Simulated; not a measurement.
Reactions of CH$_{9}$B$_{2}$NSi (`BB(N)C[SiH3]`).

Program: an electronic-structure code. Geometries: PBE0-D4/def2-TZVP. ΔE: electronic, gas phase. CCSD(T)/CBS is the MP2 limit (def2-TZVPP, def2-QZVPP) plus CCSD(T) − MP2 in def2-TZVPP, frozen cores. This one scheme is used for every species. Triplets are unrestricted, without spin–orbit coupling. Each species was taken in one conformer, which may not be the lowest.

```tsv
reaction	MP2/CBS(def2) (kJ/mol)
`BB(N)C[SiH3]` + `FC1([SiH3])C=C1` → `BC1(F)C=C1` + `NB([SiH3])C[SiH3]`	-38
`BB(N)C[SiH3]` + CH₄ → `CB(N)C[SiH3]` + BH₃	-22
`BB(N)C[SiH3]` → `BN(B)[SiH2]C`	-163
`BB(N)C[SiH3]` + SiH₄ → `NB([SiH3])C[SiH3]` + BH₃	-6
`BB(N)C[SiH3]` + CH₄ → `BB(C)C[SiH3]` + NH₃	120
`BB(N)C[SiH3]` + H₂O → `BB(N)O` + `C[SiH3]`	-92
`BB(N)C[SiH3]` + `CC(C)O[SiH3]` → `NB([SiH3])C[SiH3]` + `BOC(C)C`	-74
`BB(N)C[SiH3]` + `CBS[SiH3]` → `BSBC` + `NB([SiH3])C[SiH3]`	-32
`BB(N)C[SiH3]` → `BB(N)[SiH3]` + `[CH2]` (triplet)	512
`BB(N)C[SiH3]` → `BCB(N)[SiH3]`	-21
```

Give the CCSD(T)/CBS values in the same order. (An estimate is asked.)

The calculation gave: -39, -18, -155, -5, 119, -95, -77, -34, 492, -22 kJ/mol.

Largest T1 diagnostic: 0.014, for `BB(N)[SiH3]`.

Wall times of runs on species here (3 to 15 atoms): PBE0-D4/def2-TZVPP single point (21 runs), 0.2 to 4.8 s each; CCSD(T)/def2-TZVPP single point (21 runs), 0.3 s to 17 min each. They ran on 2 to 4 threads of various AMD EPYC, Arm Neoverse and Intel Xeon processors (where recorded). Some hosts were shared with other jobs. The program was a development build.
